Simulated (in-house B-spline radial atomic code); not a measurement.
Ionisation energies along the 66-electron series, configuration [Kr] 4d10 4f14 5s2 5p4, as differences of self-consistent energies. Dirac energy differences include first-order Breit, QED and recoil terms. NIST's values go from ground level to ground level; the uncertainty of those that are theory runs from under 0.1 % in few-electron ions to several per cent in heavy many-electron ones. Computed with a radial B-spline atomic code at the basis-set limit: Dirac-Hartree-Fock, average of the configuration, finite nuclei.

```csv
ion,configuration after,ionisation energy (eV),IE/(q+1)² (eV),Breit and QED recoil part (eV),tabulated value (eV),tabulated kind,computed minus tabulated (eV)
W8+,[Kr] 4d10 4f14 5s2 5p3,161.3,1.9912,-0.17971,160.2,semi-empirical,1.1
Re9+,[Kr] 4d10 4f14 5s2 5p3,?,?,?,?,tabulated theory,?
Os10+,[Kr] 4d10 4f14 5s2 5p3,212.1,1.7525,-0.23053,213,tabulated theory,-0.9
Ir11+,[Kr] 4d10 4f14 5s2 5p3,239.4,1.6628,-0.25934,240,tabulated theory,-0.6
Pt12+,[Kr] 4d10 4f14 5s2 5p3,268.1,1.5866,-0.29046,269,tabulated theory,-0.9
Au13+,[Kr] 4d10 4f14 5s2 5p3,298.1,1.5211,-0.32392,299,tabulated theory,-0.9
Hg14+,[Kr] 4d10 4f14 5s2 5p3,329.4,1.4642,-0.35977,332,tabulated theory,-2.6
Tl15+,[Kr] 4d10 4f14 5s2 5p3,?,?,?,?,tabulated theory,?
Pb16+,[Kr] 4d10 4f14 5s2 5p3,395.9,1.3699,-0.4389,401,tabulated theory,-5.1
Bi17+,[Kr] 4d10 4f14 5s2 5p3,431.0,1.3304,-0.48231,436,tabulated theory,-5.0
Po18+,[Kr] 4d10 4f14 5s2 5p3,467.5,1.2949,-0.5284,473,tabulated theory,-5.5
At19+,[Kr] 4d10 4f14 5s2 5p3,505.2,1.2629,-0.57724,510,tabulated theory,-4.8
Rn20+,[Kr] 4d10 4f14 5s2 5p3,544.2,1.2339,-0.6289,550,tabulated theory,-5.8
Fr21+,[Kr] 4d10 4f14 5s2 5p3,584.4,1.2075,-0.6835,590,tabulated theory,-5.6
Ra22+,[Kr] 4d10 4f14 5s2 5p3,626.0,1.1833,-0.74111,630,tabulated theory,-4.0
Ac23+,[Kr] 4d10 4f14 5s2 5p3,668.8,1.1611,-0.80186,670,tabulated theory,-1.2
Th24+,[Kr] 4d10 4f14 5s2 5p3,712.9,1.1407,-0.86582,720,tabulated theory,-7.1
Pa25+,[Kr] 4d10 4f14 5s2 5p3,758.3,1.1218,-0.9331,760,tabulated theory,-1.7
U26+,[Kr] 4d10 4f14 5s2 5p3,?,?,?,?,tabulated theory,?
Np27+,[Kr] 4d10 4f14 5s2 5p3,853.1,1.0881,-1.0781,850,tabulated theory,3.1
Pu28+,[Kr] 4d10 4f14 5s2 5p3,902.4,1.073,-1.156,890,tabulated theory,12.4
Am29+,[Kr] 4d10 4f14 5s2 5p3,953.0,1.0589,-1.2378,940,tabulated theory,13.0
```

Q: Fill in the row of Re9+.

A: ionisation energy (eV): 186.0; IE/(q+1)² (eV): 1.86; Breit and QED recoil part (eV): -0.20398; tabulated value (eV): 187; computed minus tabulated (eV): -1.0.

Q: Fill in the row of Tl15+.

A: ionisation energy (eV): 362.0; IE/(q+1)² (eV): 1.4142; Breit and QED recoil part (eV): -0.39807; tabulated value (eV): 366; computed minus tabulated (eV): -4.0.

Q: Fill in the row of U26+.

A: ionisation energy (eV): 805.0; IE/(q+1)² (eV): 1.1043; Breit and QED recoil part (eV): -1.0038; tabulated value (eV): 800; computed minus tabulated (eV): 5.0.

Where a p, d or f electron is removed, the computed value is a mean over both j, so part of the spin-orbit splitting enters the gap to the tabulated one, beside averaging over terms, missing correlation and the tabulated value's own uncertainty.

Timing: 44 timed runs behind this needed 0.77 to 2.2 s of wall time each (median 1.2 s), on one thread (processor not recorded).
